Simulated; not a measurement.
Charge is removed step by step from the 3p down level of neutral samarium, starting from [Ne] 3s2 3p(up 3, down 3) 3d10 4s2 4p6 4d10 4f6 5s2 5p6 6s2. Level of theory: scalar-relativistic Kohn-Sham, LDA (Slater exchange, Perdew-Wang correlation), spin-polarised, spherical densities, point nucleus; open shells are filled with parallel spins first (spin-orbit coupling, left out, can overturn this in heavy ions) (a radial shooting solver on a logarithmic mesh with Libxc functionals). At the starting occupation the eigenvalue is -1410.9 eV. Estimate the energy to remove one whole electron from this level, the eigenvalue at the end, and how far E(n) bends from a straight line.

Answer. Delta-SCF 1430.5 eV; final eigenvalue -1454.3 eV; the deviation from the straight line is -5.428 eV at 0.5 electron removed, the largest on the grid computed. Slater's transition state (half an electron removed) gives 1432.0 eV. Integrating minus the eigenvalue over the occupation (Janak's theorem) gives 1432.2 eV. In this scalar-relativistic scheme the density is built from large components alone, so the theorem holds only approximately. The mean slope of the eigenvalue, de/dn, is 43.3 eV per electron.

Time and hardware: 9 timed runs behind this needed 0.21 to 0.23 s of wall time each (median 0.21 s), on one thread (processor not recorded).
